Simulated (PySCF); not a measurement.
B(Cl)(Me)2(OH2) (C2H8BClO), SMILES CB(C)Cl.O (of its parts, which are bonded in the computed structure), neutral, multiplicity 1. Geometry optimised at PBE-D3(BJ)/def2-SVP. The structure was generated by enumeration; whether it is a known compound was not checked.

Method: PBE-D3(BJ)/def2-SVP (PySCF).

Harmonic wavenumbers (cm⁻¹): 149, 183, 205, 219, 236, 289, 298, 316, 397, 503, 692, 696, 770, 802, 813, 910, 1035, 1128, 1277, 1294, 1383, 1389, 1400, 1403, 1572, 2952, 2966, 3033, 3050, 3054, 3058, 3502, 3676. Rotational constants (GHz): 3.885, 2.692, 2.651; symmetry number 1.

Question: Work out the zero-point energy and the ideal-gas rigid-rotor harmonic-oscillator thermochemistry at 298.15 K and 1 atm.

Answer: ZPE = ½ Σ hcν = ½ × 44647 cm⁻¹ = 267.05 kJ/mol. H − E(el) = 290.75 kJ/mol. Entropy in J/(mol K): translation 165.45, rotation 112.35, vibration 77.02, total 354.83. G − E(el) = 184.96 kJ/mol. Cp = 127.32 J/(mol K). Modes under 150 cm⁻¹ make the vibrational entropy uncertain.
